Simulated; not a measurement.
Reactions of `CB(F)O[SiH3]`.

Gas-phase electronic energies from the program, PBE0-D4/def2-TZVP geometries. CCSD(T)/CBS adds triple-zeta CCSD(T) − MP2 to the extrapolated MP2 energy (def2 sets, frozen cores). This one scheme is used for every species, atoms too. Open shells (•) are unrestricted, without spin–orbit coupling. Spin–orbit coupling would lower the free atoms: a little for B, C, F, O, Si. Bonds to Se are less sure, by a few kJ/mol each and by 10 to 20 or more in all where they break to atoms, as the def2 sets lack core-valence functions. Scalar relativity is left out up to krypton. One conformer a species, not always the lowest.

Order these by ΔE at CCSD(T)/CBS, lowest first. (An estimate is asked.)
A. `CB(F)O[SiH3]` + H₂O → `OB(F)O[SiH3]` + CH₄
B. `CB(F)O[SiH3]` → `FCOB[SiH3]`
C. `CB(F)O[SiH3]` → B• + C• + F• + 6 H• + O• + Si•
D. `CB(F)O[SiH3]` + `B[SiH](O)[SiH3]` → `BB(C)F` + `O[SiH]([SiH3])O[SiH3]`
E. `CB(F)O[SiH3]` + `C[SeH]` → `C[Se]B(C)F` + `O[SiH3]`
F. `CB(F)O[SiH3]` → `CB(O)F` + `[SiH2]`

A (-119.6 kJ/mol), D (+29.9 kJ/mol), E (+75.2 kJ/mol), F (+320.5 kJ/mol), B (+423.5 kJ/mol), C (+4336.3 kJ/mol).

Largest T1 diagnostic: 0.014, for `[SiH2]`.

Wall-clock times of runs on species here: PBE0-D4/def2-TZVP vibrational analysis (13 runs), 0.8 s to 5.4 min each. They ran on 2 to 4 threads of various AMD EPYC and Arm Neoverse processors (where recorded), plus one NVIDIA H100 GPU for one of the runs. Some shared hosts and GPUs; development build.
